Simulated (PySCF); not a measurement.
# Relativistic effects on the NMR shieldings of RuCp(CO)2(PH2), C7H7O2PRu

Geometry:
| atom | x (Å) | y (Å) | z (Å) |
| --- | --- | --- | --- |
| Ru1 | 0.117 | 0.171 | -0.415 |
| C2 | 0.629 | -0.730 | 1.589 |
| C3 | -0.778 | -0.841 | 1.417 |
| C4 | -1.324 | 0.465 | 1.304 |
| C5 | -0.242 | 1.400 | 1.433 |
| C6 | 0.959 | 0.667 | 1.614 |
| H7 | 1.325 | -1.557 | 1.718 |
| H8 | -1.341 | -1.771 | 1.337 |
| H9 | -2.376 | 0.711 | 1.174 |
| H10 | -0.329 | 2.486 | 1.413 |
| H11 | 1.952 | 1.089 | 1.756 |
| C12 | 1.655 | -0.136 | -1.399 |
| O13 | 2.617 | -0.332 | -1.992 |
| C14 | -0.480 | 1.376 | -1.692 |
| O15 | -0.853 | 2.139 | -2.462 |
| P16 | -0.923 | -1.584 | -1.718 |
| H17 | -0.851 | -1.073 | -3.053 |
| H18 | 0.187 | -2.463 | -1.948 |

Method: GIAO shieldings at PBE0/pcSseg-1 (x2c-TZVPall-2c with s functions decontracted on Ru, pcSseg-1 with s functions decontracted on P), isolated molecule, Gaussian nuclear model, structure from PBE0-D3(BJ)/def2-SVP; PySCF 2.14 with density-fitted X2C routines.

Equivalent atoms are averaged.

Isotropic shieldings, SFX2C-1e:
```tsv
atoms	σ (ppm)
Ru1	687
P16	568.6
O13/O15	-75.2
C2/C3/C4/C5/C6	92.0
C12/C14	-41.2
H7/H8/H9/H10/H11	26.19
H17/H18	30.02
```

(1) What does spin–orbit coupling add to each value?

(2) How much does spin–orbit coupling lower the total energy, and what happens to the HOMO–LUMO gap?

## Answers

(1) 
| atoms | place against the nearest atom past Zn | spin change | σ, full (ppm) |
| --- | --- | --- | --- |
| Ru1 | itself | +541 | 1229 |
| P16 | bonded | +24.5 | 593.1 |
| O13/O15 | 2 bonds away | +1.5 | -73.7 |
| C2/C3/C4/C5/C6 | bonded | +0.9 | 92.8 |
| C12/C14 | bonded | +13.6 | -27.6 |
| H7/H8/H9/H10/H11 | 2 bonds away | -0.14 | 26.05 |
| H17/H18 | 2 bonds away | +0.26 | 30.28 |

Spin change: spin–orbit X2C less spin-free X2C; at a heavy nucleus it also holds the spin-dependent field terms, which shield all compounds of the element alike (a few ppm at F already). Among H and C the largest spin change is at C12/C14 (bonded): shielded by 13.6 ppm, so its chemical shift falls against a spin-free estimate.

(2) With screened-nuclear spin–orbit coupling the energy falls by 9.7 eV, nearly all of it in the cores of the heavy atoms; the gap goes from 5.37 to 5.35 eV.

Of two timed runs behind this (inputs of 18 atoms), the shorter took 4.1 min of wall time and the longer 14 min, on one thread of Arm Neoverse V2. The hosts were shared with other jobs.
